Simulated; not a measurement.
All-electron atom: C I in [He] 2s2 2p2.

Method: non-relativistic Kohn-Sham, r2SCAN, spin-unpolarised, spherical densities, point nucleus; meta-GGA in the generalised Kohn-Sham scheme; computed with a radial shooting solver on a logarithmic mesh with Libxc functionals.

Energy parts (hartree):
part                     energy
total                 -37.75398
kinetic                37.62116
electron-nucleus      -87.95799
Hartree                17.66522
exchange-correlation   -5.08237

Orbitals (lengths in bohr, moments of r in powers of bohr; <r^-3> diverges for s and p1/2; r(max) is where P^2 peaks):
orbital  occ.  eigenvalue (hartree)  <r^-3>    <r^2>  r(max)    <r^4>
1s          2             -10.19442       -  0.09866  0.1741  0.02583
2s          2              -0.53200       -    3.002   1.215    17.60
2p          2              -0.19294   1.669    4.208   1.223    44.21

The highest occupied level is 2p at -5.250 eV. The density falls to 0.001 e/bohr^3 at r = 3.67 bohr.

Timing: the run behind this needed 0.04 s (wall time) on one thread (processor not recorded).
